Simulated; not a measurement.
Program: an electronic-structure code.

Input file:

```yaml
crystal:
  periodic: [false, false, false]
  atoms:
    - { symbol: Ge, position_ang: [0.514067, -0.1031, -0.044992] }
    - { symbol: H, position_ang: [0.894832, -0.363462, 1.399608] }
    - { symbol: F, position_ang: [1.883099, 0.015866, -1.067172] }
    - { symbol: F, position_ang: [-0.35731, 1.359385, -0.24164] }
    - { symbol: F, position_ang: [-0.462444, -1.350063, -0.704733] }
    - { symbol: P, position_ang: [-3.451274, -0.064448, 1.399115] }
    - { symbol: H, position_ang: [-2.740325, -0.782243, 0.390736] }
    - { symbol: H, position_ang: [-2.984038, -0.912396, 2.450267] }
    - { symbol: H, position_ang: [-2.402406, 0.888363, 1.579012] }
basis:
  gaussian: { orbitals: def2-SVP }
hamiltonian:
  xc: pbe0
  dispersion: d4
neb:
  order_check: false
  images: 5
  f_tol: 0.05
  max_iterations: 8
  max_displacement: 0.5
  optimiser: lbfgs
  final_atoms:
    - { symbol: Ge, position_ang: [-0.67022329, -0.19412582, -0.48087894] }
    - { symbol: H, position_ang: [0.18126634, 0.62787278, 2.72855854] }
    - { symbol: F, position_ang: [0.78105968, 0.06345542, 0.41282576] }
    - { symbol: F, position_ang: [-0.6264513, 0.93541024, -1.77616374] }
    - { symbol: F, position_ang: [-0.46500769, -1.73452313, -1.22259296] }
    - { symbol: P, position_ang: [-2.53930643, 0.03353772, 0.81706193] }
    - { symbol: H, position_ang: [-3.31355221, -0.6531677, -0.16961535] }
    - { symbol: H, position_ang: [-2.20758912, -1.17132337, 1.51010707] }
  initial_path: idpp
```

Launched with:

```bash
$ dft run input.yaml --threads 4 --pin off --max-ram 5120MiB --backend cpu --events-out ev --progress --plain --runs-dir out
```

Question: What happens when this is run?

Answer: The input was rejected before any iteration.

```
Error: invalid value for `neb.final_atoms`: lists 8 atoms but crystal.atoms has 9 — the final endpoint must contain the same atoms in the same order
```

Cost: the PBE0-D4/def2-SVP path search behind this (9 atoms in its input) lasted 0.03 s of wall time on 4 threads of Intel Xeon Platinum 8223CL (Skylake/Cascade Lake). The host was shared, so the time is rough. The program was a development build.
